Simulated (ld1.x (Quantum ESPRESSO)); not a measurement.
## What the settings do to the RRKJ potential of polonium (Po)

Base potential:

```
Element                 : Po (Z = 84)
Generator               : ld1.x (Quantum ESPRESSO) 7.5
Type                    : norm-conserving RRKJ (Kleinman–Bylander form)
Functional              : PBEsol
Relativity              : scalar-relativistic
Frozen core             : [Xe] 4f14
Valence charge          : 16
Reference configuration : 5d10 6s2 6p4
Partial waves           : 6s (bound): rc 1.70 bohr; 6p (bound): rc 1.90 bohr; 5d (bound): rc 1.95 bohr
Local potential         : all-electron potential smoothed inside 1.80 bohr (lloc = -2)
Core correction         : Bessel-smoothed model core inside 1.30 bohr
rho0                    : 0.01
```

Cutoffs, loose and tight: the cutoffs (Ry, on a coarse ladder) from which the occupation-weighted sum of valence levels, in a spherical-Bessel basis at the reference potential, stays within 10 and 1 mRy of its value at 400 Ry. They do not see the model core or the augmentation charge, which bear on the density cutoff. Test errors are all-electron minus pseudo excitation energies from the reference, over the configurations 5d10 6s2 6p3; 5d10 6s2 6p2; 5d10 6s2 6p1; 5d10 6s2 6p4.3; 5d10 6s2 6p3.5; 5d10 6s1 6p5; 5d10 6s1 6p4. A dash means not determined; rows that change the core or the reference have their own tests.

| change | outcome | cutoff, loose | cutoff, tight | bound ghosts | largest test error (meV) |
| --- | --- | --- | --- | --- | --- |
| base | generated | 45 Ry | 70 Ry | none | +7.2 |
| wave 6s (bound): rc 1.70 bohr becomes 6s (bound): rc 1.12 bohr | failed: compute_chi: n is too large | – | – | – | – |
| wave 6s (bound): rc 1.70 bohr becomes 6s (bound): rc 1.28 bohr | failed: compute_chi: n is too large | – | – | – | – |
| wave 6s (bound): rc 1.70 bohr becomes 6s (bound): rc 1.46 bohr | failed: compute_chi: n is too large | – | – | – | – |
| wave 6s (bound): rc 1.70 bohr becomes 6s (bound): rc 1.64 bohr | generated | 45 Ry | 70 Ry | none | +7.4 |
| wave 6s (bound): rc 1.70 bohr becomes 6s (bound): rc 1.82 bohr | generated | 45 Ry | 70 Ry | none | +7.6 |
| wave 6s (bound): rc 1.70 bohr becomes 6s (bound): rc 2.04 bohr | generated | 45 Ry | 70 Ry | none | +8.9 |
| wave 6s (bound): rc 1.70 bohr becomes 6s (bound): rc 2.24 bohr | generated | 45 Ry | 70 Ry | none | +8.1 |
| wave 6s (bound): rc 1.70 bohr becomes 6s (bound): rc 2.40 bohr | generated | 45 Ry | 70 Ry | none | -7.4 |

Problem. What comes out with this change to the base: wave 6s (bound): rc 1.70 bohr becomes 6s (bound): rc 2.52 bohr?

Solution. outcome: generated; cutoff, loose: 45 Ry; cutoff, tight: 60 Ry; bound ghosts: none; largest test error (meV): -12.

Reading the sweep of the s radius (base included, trends over the rows without a ghost): The loose cutoff stays near 45 Ry. The median size of the test errors (rows with all tests solved) is not monotonic: lowest 1.0 meV at 2.52 bohr, highest 3.4 meV at 2.4 bohr. The generation fails at 1.12, 1.28, 1.46 bohr.

Run times: 10 timed runs behind this (3 unconverged or failed) lasted 0.11 to 1.4 s of wall time each (median 1.4 s), on one thread (processor not recorded).
